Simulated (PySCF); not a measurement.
Question: Give a PBE0-D3(BJ)/def2-SVP geometry of `C#CC(=C)BC`.

Answer: 
```xyz
13
C5H7B angstrom
C      1.6526    1.9715    0.1504
C      1.2241    0.8351    0.1502
C      0.6590   -0.4788    0.1299
C      1.4374   -1.5726    0.3074
B     -0.8804   -0.6704   -0.0859
C     -1.8843    0.5014   -0.2870
H      2.0458    2.9711    0.1533
H      0.9915   -2.5706    0.2843
H      2.5161   -1.5044    0.4820
H     -1.2711   -1.8197   -0.1258
H     -1.4792    1.5001   -0.0706
H     -2.1769    0.4794   -1.3558
H     -2.8237    0.3423    0.2666
```

Orientation and origin are arbitrary. Atoms count from 1 in this order. The C–C distances run from 1.215 Å (C1≡C2, drawn triple) to 1.430 Å (C2–C3, drawn single), a spread of 0.215 Å. The 6 heavy atoms lie in one plane (0.003 Å rms). B5 (three-coordinate boron) is planar (angles 124.0°, 120.1° and 115.9°, sum 360.0°, 0.01 Å off the plane of its three neighbours). Of the pairs four or more bonds apart, C2···H11 is among the closest relative to their van der Waals radii: 2.79 Å, 96 % of the sum of Bondi's values.

Bonds between heavy atoms (Å): C1≡C2 1.215, C2–C3 1.430, C3=C4 1.354, C3–B5 1.566, B5–C6 1.556.

Computed with PBE0-D3(BJ)/def2-SVP geometry optimisation, gas phase (PySCF).

No PBE0-D3(BJ)/def2-SVP frequencies stand behind this structure, so it isn't proved a minimum. The numbers are those of one conformer (C2–C3–B5–C6 0°).

The PBE0-D3(BJ)/def2-SVP geometry optimisation behind this (13 atoms in its input) took 41 s of wall time on one thread of Arm Neoverse V1, with a peak memory of 0.51 GiB. The host was shared with other jobs, which can slow a run.
